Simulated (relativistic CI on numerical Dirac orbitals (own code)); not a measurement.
Bh20+: q coefficients and field-shift factors

These numbers are calculated, not measured: Dirac-Coulomb-Breit CI, orbitals from a KLI potential per configuration, derivatives by finite differences, unscaled Slater integrals, QED left out (own radial code, finite nucleus).

Configuration list (outside the closed core [Xe] 4f14 5d10 6s2): 5f⁷. The list is cut by size and lacks configurations that can hold low levels.

With x = (α/α₀)² − 1 an excitation energy changes as ω = ω₀ + qx; K = 2q/ω₀ is the relative enhancement. Terms are leading LS components, so labels can repeat. The field-shift factor is F = δν/δ⟨r²⟩ for the transition from the lowest level.

Lowest level 5f⁷ ⁸S°7/2.

| Level | ω₀ (cm⁻¹) | q (cm⁻¹) | F (GHz/fm²) |
| --- | --- | --- | --- |
| 5f⁷ ⁸S°7/2 | 27891.8 | -6849 | -0.668 |
| 5f⁷ ⁶D°5/2 | 46369.3 | 6453 | 10 |
| 5f⁷ ⁴H°9/2 | 49120.9 | 2657 | 8.03 |
| 5f⁷ ⁶I°7/2 | 51700.6 | 17050 | 17.3 |
| 5f⁷ ⁴K°17/2 | 55587.1 | 5833 | 11 |
| 5f⁷ ⁶P°3/2 | 56785.4 | 16250 | 17.4 |
| 5f⁷ ⁶I°11/2 | 59243.7 | 9567 | 13.7 |
| 5f⁷ ⁶I°13/2 | 62507.9 | 10450 | 14.7 |
| 5f⁷ ⁶I°9/2 | 65006.0 | 14000 | 17.1 |
| 5f⁷ ⁶I°15/2 | 66264.0 | 17960 | 19.9 |
| 5f⁷ ⁴D°7/2 | 68803.8 | 15680 | 18.6 |
| 5f⁷ ⁴G°5/2 | 72941.9 | 14260 | 18.3 |
| 5f⁷ ⁶G°11/2 | 76226.8 | 10470 | 16.4 |
| 5f⁷ ⁶D°9/2 | 79083.2 | 21550 | 23.6 |
| 5f⁷ ⁶I°7/2 | 80942.5 | 30110 | 29.2 |
| 5f⁷ ⁴D°3/2 | 82021.3 | 16740 | 21 |
| 5f⁷ ⁶H°13/2 | 83037.4 | 9474 | 16.7 |
| 5f⁷ ⁶I°17/2 | 83140.3 | 28100 | 28.4 |
| 5f⁷ ⁶P°5/2 | 83211.5 | 31420 | 30.3 |
| 5f⁷ ⁶I°11/2 | 85699.3 | 25140 | 26.8 |
| 5f⁷ ⁶D°1/2 | 86012.9 | 38650 | 35.1 |
| 5f⁷ ⁶D°3/2 | 87512.2 | 39010 | 35.5 |
| 5f⁷ ⁴F°7/2 | 88189.0 | 15040 | 20.7 |

At this charge energies of transitions that change n are usually good to better than 1 %, and those within a shell (Δn = 0) to a few per cent. Terms inside the open d or f shell come out 10 to 20 % too wide with unscaled integrals.

Problem. Which transition from the lowest level has the largest |K|?

Solution. 5f⁷ ⁶D°1/2 at 86012.9 cm⁻¹, K = 0.899.
